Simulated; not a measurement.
Nudged elastic band run: H5NOSeSi

The input (input.yaml):

```yaml
crystal:
  periodic: [false, false, false]
  atoms:
    - { symbol: "N", position_ang: [-0.559646, 1.320973, 0.556575] }
    - { symbol: Si, position_ang: [0.22866, 0.179147, -0.467532] }
    - { symbol: O, position_ang: [1.6978, -0.124737, 0.285362] }
    - { symbol: Se, position_ang: [-0.770724, -1.881454, -0.911226] }
    - { symbol: H, position_ang: [-0.630912, 1.134298, 1.559974] }
    - { symbol: H, position_ang: [-1.390299, 1.806724, 0.210745] }
    - { symbol: H, position_ang: [0.29564, 0.780955, -1.840857] }
    - { symbol: H, position_ang: [2.038571, -1.01003, 0.062275] }
    - { symbol: H, position_ang: [-0.82049, -2.252077, 0.527484] }
basis:
  gaussian: { orbitals: def2-SVP }
hamiltonian:
  xc: pbe
neb:
  order_check: false
  images: 7
  f_tol: 0.03
  max_iterations: 60
  initial_path: linear
  final_atoms:
    - { symbol: "N", position_ang: [-0.4358566, 1.17432156, -0.08264875] }
    - { symbol: Si, position_ang: [0.61893362, -0.32493152, -1.07791508] }
    - { symbol: O, position_ang: [1.52392923, -0.44593883, 0.40113098] }
    - { symbol: Se, position_ang: [-1.2135133, -1.86050506, -0.65928813] }
    - { symbol: H, position_ang: [-0.19392699, 1.05681015, 0.91582823] }
    - { symbol: H, position_ang: [-1.44753895, 1.00879147, -0.20082637] }
    - { symbol: H, position_ang: [-0.20380964, 2.13865891, -0.3631679] }
    - { symbol: H, position_ang: [2.39491071, -0.8519493, 0.24491271] }
    - { symbol: H, position_ang: [-0.95452808, -1.9414584, 0.80477432] }
```

Command:

```bash
$ dft run input.yaml --threads 2 --pin off --max-ram 3072MiB --backend cpu --events-out ev --progress --plain --runs-dir out
```

Output, in part (warnings, iteration lines, the closing report on the highest movable image, with atoms numbered from 0):

```
NEB end point (image 0): max|allowed force component| = 2.036e-3 eV/Å (the criterion of neb.relax_end_points is 1.000e-2)
NEB end point (image 8): max|allowed force component| = 8.867e-3 eV/Å (the criterion of neb.relax_end_points is 1.000e-2)
NEB iter   1: max|band force component| = 3.329e0 eV/Å  barrier→ = 3.1697 eV  barrier← = 2.1383 eV  Δτ_max = 0.1988 Å  (262 SCF iters)
NEB iter   2: max|band force component| = 1.139e0 eV/Å  barrier→ = 2.6423 eV  barrier← = 1.6108 eV  Δτ_max = 0.1922 Å  (213 SCF iters)
NEB iter   3: max|band force component| = 7.550e-1 eV/Å  barrier→ = 2.5853 eV  barrier← = 1.5539 eV  Δτ_max = 0.1865 Å  (210 SCF iters)
NEB iter   4: max|band force component| = 5.546e-1 eV/Å  barrier→ = 2.5726 eV  barrier← = 1.5412 eV  Δτ_max = 0.0452 Å  (208 SCF iters)
NEB iter   5: max|band force component| = 7.320e-1 eV/Å  barrier→ = 2.5424 eV  barrier← = 1.5110 eV  CI = image 4  Δτ_max = 0.0832 Å  (203 SCF iters)
NEB iter   6: max|band force component| = 4.119e-1 eV/Å  barrier→ = 2.6136 eV  barrier← = 1.5822 eV  CI = image 4  Δτ_max = 0.0624 Å  (201 SCF iters)
NEB iter   7: max|band force component| = 1.922e-1 eV/Å  barrier→ = 2.6087 eV  barrier← = 1.5773 eV  CI = image 4  Δτ_max = 0.1883 Å  (202 SCF iters)
NEB iter   8: max|band force component| = 4.314e-1 eV/Å  barrier→ = 2.6050 eV  barrier← = 1.5736 eV  CI = image 4  Δτ_max = 0.0382 Å  (208 SCF iters)
NEB iter   9: max|band force component| = 3.222e-1 eV/Å  barrier→ = 2.6031 eV  barrier← = 1.5717 eV  CI = image 4  Δτ_max = 0.0463 Å  (202 SCF iters)
NEB iter  10: max|band force component| = 2.365e-1 eV/Å  barrier→ = 2.6019 eV  barrier← = 1.5705 eV  CI = image 4  Δτ_max = 0.0989 Å  (199 SCF iters)
NEB iter  11: max|band force component| = 4.269e-1 eV/Å  barrier→ = 2.6013 eV  barrier← = 1.5699 eV  CI = image 4  Δτ_max = 0.0507 Å  (201 SCF iters)
NEB iter  12: max|band force component| = 2.570e-1 eV/Å  barrier→ = 2.6013 eV  barrier← = 1.5699 eV  CI = image 4  Δτ_max = 0.0500 Å  (202 SCF iters)
NEB iter  13: max|band force component| = 1.645e-1 eV/Å  barrier→ = 2.6007 eV  barrier← = 1.5693 eV  CI = image 4  Δτ_max = 0.0357 Å  (202 SCF iters)
NEB iter  14: max|band force component| = 5.831e-2 eV/Å  barrier→ = 2.6004 eV  barrier← = 1.5690 eV  CI = image 4  Δτ_max = 0.0273 Å  (204 SCF iters)
NEB iter  15: max|band force component| = 5.969e-2 eV/Å  barrier→ = 2.6002 eV  barrier← = 1.5688 eV  CI = image 4  Δτ_max = 0.0136 Å  (209 SCF iters)
NEB iter  16: max|band force component| = 5.648e-2 eV/Å  barrier→ = 2.6001 eV  barrier← = 1.5687 eV  CI = image 4  Δτ_max = 0.0136 Å  (208 SCF iters)
NEB iter  17: max|band force component| = 4.007e-2 eV/Å  barrier→ = 2.6000 eV  barrier← = 1.5685 eV  CI = image 4  Δτ_max = 0.0136 Å  (209 SCF iters)
NEB iter  18: max|band force component| = 2.545e-2 eV/Å  barrier→ = 2.5998 eV  barrier← = 1.5684 eV  CI = image 4  Δτ_max = 0.0000 Å  (416 SCF iters)
Total energy: -76814.59712261 eV, -2822.8843774519 hartree
Atom 0 at    -0.398374     1.303894    -0.013437 Å, force    -0.010036    -0.001833    -0.001945 eV/Å
Atom 1 at     0.434618    -0.282151    -0.649868 Å, force     0.006116     0.002820     0.005809 eV/Å
Atom 2 at     1.443027    -0.507257     0.701987 Å, force    -0.003089    -0.000150     0.000167 eV/Å
Atom 3 at    -1.222571    -1.943186    -0.725038 Å, force     0.000826     0.000881    -0.002659 eV/Å
Atom 4 at    -0.009484     1.819801     0.789768 Å, force     0.004212    -0.000847    -0.002379 eV/Å
Atom 5 at    -1.408601     1.451938    -0.133316 Å, force    -0.000310     0.000782     0.003571 eV/Å
Atom 6 at     0.318982     1.231438    -1.258344 Å, force     0.001284    -0.000722    -0.002473 eV/Å
Atom 7 at     2.199412    -1.091390     0.510181 Å, force     0.002475    -0.001810    -0.001681 eV/Å
Atom 8 at    -1.268409    -2.029288     0.760867 Å, force    -0.001477     0.000879     0.001589 eV/Å
Dipole moment:     0.073843     0.374362     0.271712 e Å
```

The run converged. Neighbouring images differ by up to 1.6 eV, so the band resolves the path poorly. Another band between the same ends (7 images) ends at a top of the same energy, where a vibrational analysis finds 1 clearly imaginary mode. The orbitals stay closed-shell, which can raise the energy where a bond breaks towards radicals; this wasn't checked here.

Final band (atoms are numbered from 1 in the order of the input):

```
image  path coordinate (Å)  energy (eV)  Si2–H7 (Å)  N1–H7 (Å)
    0                 0.00         0.00        1.50       2.60
    1                 0.68         0.03        1.50       2.67
    2                 1.36         0.05        1.51       2.72
    3                 2.04         1.05        1.50       2.16
    4                 2.72         2.60        1.64       1.44
    5                 3.22         1.64        2.02       1.06
    6                 3.71         1.15        2.47       1.03
    7                 4.20         1.04        2.69       1.03
    8                 4.69         1.03        2.69       1.03
```

The run took 3.5 min on 2 threads of Arm Neoverse V1, on a shared host, peak memory 0.14 GiB.
